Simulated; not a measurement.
The numbers below are computed, except where a source is named.
Np, 93 electrons, occupied as [Rn] 5f4 6d1 7s1 7d1 (not the ground configuration). Code: a radial shooting solver on a logarithmic mesh with Libxc functionals. Model: scalar-relativistic Kohn-Sham, LDA (Slater exchange, Perdew-Wang correlation), spin-polarised, spherical densities, point nucleus; open shells are filled with parallel spins first (spin-orbit coupling, left out, can overturn this in heavy ions). Some entries of the table are withheld. Estimate them.

orbital  occ.  eigenvalue (hartree)  r(max) (bohr)  <r^2> (bohr^2)
1s up       1             -4378.504       0.007959       0.0002535
1s down     1             -4378.504       0.007959       0.0002535
2s up       1             -822.2301        0.04748        0.003784
2s down     1             -822.2287        0.04748        0.003784
2p up       3             -680.2590        0.04072        0.003407
2p down     3             -680.2578        0.04072        0.003407
3s up       1             -208.4524         0.1345         0.02425
3s down     1             -208.4386         0.1345         0.02425
3p up       3             -169.1785         0.1376         0.02613
3p down     3             -169.1642         0.1376         0.02613
3d up       5             -135.7608         0.1125         0.02177
3d down     5             -135.7491         0.1125         0.02177
4s up       1             -53.55823         0.2993          0.1117
4s down     1             -53.54740         0.2993          0.1117
4p up       3             -40.74057         0.3206          0.1310
4p down     3             -40.73051         0.3207          0.1310
4d up       5             -28.07645         0.3236          0.1427
4d down     5             -28.06543         0.3236          0.1427
4f up       7             -14.71601         0.2801          0.1412
4f down     7             -14.70082         0.2801          0.1411
5s up       1             -12.12268         0.6200          0.4760
5s down     1             -12.07414         0.6195          0.4746
5p up       3              -8.13098         0.6902          0.6078
5p down     3              -8.06923         0.6893          0.6055
5d up       5              -3.99839         0.7798          0.8451
5d down     5              -3.92303         0.7780          0.8413
6s up       1              -2.00194          1.314           2.292
6s down     1              -1.91790          1.315           2.306
6p up       3              -1.04022          1.573           3.542
6p down     3              -0.96570          1.579           3.580
5f up       4              -0.31799          1.021           2.402
7s up       1              -0.27581          3.238           15.10
5f down     0              -0.23522          1.018           2.495
7s down     0              -0.22445          3.299           16.38
6d up       1                   (1)          2.306           9.825
6d down     0                   (2)          2.331           10.84
7d up       1              -0.02879          9.867           134.9
7d down     0              -0.01773          11.27           179.2

Answer. 
(1) 6d up eigenvalue (hartree): -0.21831
(2) 6d down eigenvalue (hartree): -0.16002

The calculation behind this needed 0.35 s on one thread (processor not recorded).
